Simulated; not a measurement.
Reactions of H4O3SiTe (`O[Si](O)(O)[TeH]`).

Program: an electronic-structure code. Geometries: PBE0-D4/def2-TZVP. ΔE: electronic, gas phase. CCSD(T)/CBS is the MP2 limit (def2-TZVPP, def2-QZVPP) plus CCSD(T) − MP2 in def2-TZVPP, frozen cores. This one scheme is used for every species, atoms too. Double bonds are as drawn, so ΔE can hold a change between cis and trans. Functionals use def2-TZVPP. No spin–orbit coupling; open shells (•) take unrestricted orbitals. Spin–orbit coupling would lower the free atoms: a little for O, Si; strongly for Te. Elements past krypton have def2 core potentials. Bonds to Ge, Sb, Se, Te are less sure, by a few kJ/mol each and by 10 to 20 or more in all where they break to atoms, as the def2 sets lack core-valence functions. Scalar relativity is left out up to krypton. One conformer a species, not always the lowest. Close contacts that the SMILES don't draw, and that count in the energies: Te···Al 2.86 Å in `[CH3][AlH][CH2][TeH]`.

```json
{"reaction": "`O[Si](O)(O)[TeH]` + `[SbH3]` → `[SbH2][TeH]` + `O[SiH](O)O`", "B2PLYP (kJ/mol)": "-29", "ωB97X-V (kJ/mol)": "-20", "ωB97M-V (kJ/mol)": "-20", "PBE0-D4 (kJ/mol)": "-21", "CCSD(T)/CBS(def2) (kJ/mol)": "-27"}
{"reaction": "`O[Si](O)(O)[TeH]` + `C/C=N/CF` → `C/C=N\\C[TeH]` + `O[Si](O)(O)F`", "B2PLYP (kJ/mol)": "-131", "ωB97X-V (kJ/mol)": "-119", "ωB97M-V (kJ/mol)": "-125", "PBE0-D4 (kJ/mol)": "-117", "CCSD(T)/CBS(def2) (kJ/mol)": "-139"}
{"reaction": "`O[Si](O)(O)[TeH]` + `[CH3][GeH]([OH])[F]` → `[CH3][GeH]([OH])[TeH]` + `O[Si](O)(O)F`", "B2PLYP (kJ/mol)": "-97", "ωB97X-V (kJ/mol)": "-89", "ωB97M-V (kJ/mol)": "-94", "PBE0-D4 (kJ/mol)": "-93", "CCSD(T)/CBS(def2) (kJ/mol)": "-99"}
{"reaction": "`O[Si](O)(O)[TeH]` + `N[SiH2][AlH][SeH]` → `N[SiH2][AlH][TeH]` + `O[Si](O)(O)[SeH]`", "B2PLYP (kJ/mol)": "-6", "ωB97X-V (kJ/mol)": "-4", "ωB97M-V (kJ/mol)": "-4", "PBE0-D4 (kJ/mol)": "-5", "CCSD(T)/CBS(def2) (kJ/mol)": "-6"}
{"reaction": "`O[Si](O)(O)[TeH]` → 4 H• + 3 O• + Si• + Te•", "B2PLYP (kJ/mol)": "3274", "ωB97X-V (kJ/mol)": "3329", "ωB97M-V (kJ/mol)": "3325", "PBE0-D4 (kJ/mol)": "3279", "CCSD(T)/CBS(def2) (kJ/mol)": "3364"}
{"reaction": "`O[Si](O)(O)[TeH]` + H₂S → `O[Si](O)(S)[TeH]` + H₂O", "B2PLYP (kJ/mol)": "54", "ωB97X-V (kJ/mol)": "50", "ωB97M-V (kJ/mol)": "50", "PBE0-D4 (kJ/mol)": "39", "CCSD(T)/CBS(def2) (kJ/mol)": "45"}
{"reaction": "`O[Si](O)(O)[TeH]` + `O[SiH2]O` → `O[SiH2]O[Si](O)(O)O` + H₂Te", "B2PLYP (kJ/mol)": "-89", "ωB97X-V (kJ/mol)": "-88", "ωB97M-V (kJ/mol)": "-89", "PBE0-D4 (kJ/mol)": "-77", "CCSD(T)/CBS(def2) (kJ/mol)": "-85"}
{"reaction": "`O[Si](O)(O)[TeH]` + `C#CC` → `C#CC[TeH]` + `O[SiH](O)O`", "B2PLYP (kJ/mol)": "92", "ωB97X-V (kJ/mol)": "99", "ωB97M-V (kJ/mol)": "100", "PBE0-D4 (kJ/mol)": "104", "CCSD(T)/CBS(def2) (kJ/mol)": "95"}
{"reaction": "`O[Si](O)(O)[TeH]` + `OBO` → `OB(O)[TeH]` + `O[SiH](O)O`", "B2PLYP (kJ/mol)": "25", "ωB97X-V (kJ/mol)": "27", "ωB97M-V (kJ/mol)": "28", "PBE0-D4 (kJ/mol)": "29", "CCSD(T)/CBS(def2) (kJ/mol)": "26"}
{"reaction": "`O[Si](O)(O)[TeH]` + `[CH3][AlH][CH3]` → `[CH3][AlH][CH2][TeH]` + `O[SiH](O)O`", "B2PLYP (kJ/mol)": "65", "ωB97X-V (kJ/mol)": "70", "ωB97M-V (kJ/mol)": "68", "PBE0-D4 (kJ/mol)": "69", "CCSD(T)/CBS(def2) (kJ/mol)": "58"}
```

Largest T1 diagnostic: 0.014, for `[SbH3]`.

Wall-clock times of runs on species here (3 to 13 atoms): PBE0-D4/def2-TZVPP single point (24 runs), 0.2 to 21 s each on 2 to 4 threads, plus one NVIDIA H100 GPU for one of the runs; wB97X-V/def2-TZVPP single point (24 runs), 0.45 to 32 s each on 2 to 4 threads, plus one NVIDIA H100 GPU for one of the runs; CCSD(T)/def2-QZVPP single point (5 runs), 1.4 to 23 s each on 2 threads, plus one NVIDIA H100 GPU for one of the runs; MP2/def2-QZVPP single point (18 runs), 4.9 s to 1.7 min each on 2 to 4 threads, plus one NVIDIA H100 GPU for 2 of the runs; PBE0-D4/def2-TZVP relaxation (24 runs), 0.6 s to 2.8 min each on 2 to 4 threads, plus one NVIDIA H100 GPU for 2 of the runs; PBE0-D4/def2-TZVP vibrational analysis (16 runs), 0.8 s to 3.5 min each on 2 to 4 threads. They ran on various AMD EPYC, Arm Neoverse and Intel Xeon processors (where recorded). Some hosts and some GPUs were shared, so the times are rough. The program was a development build.
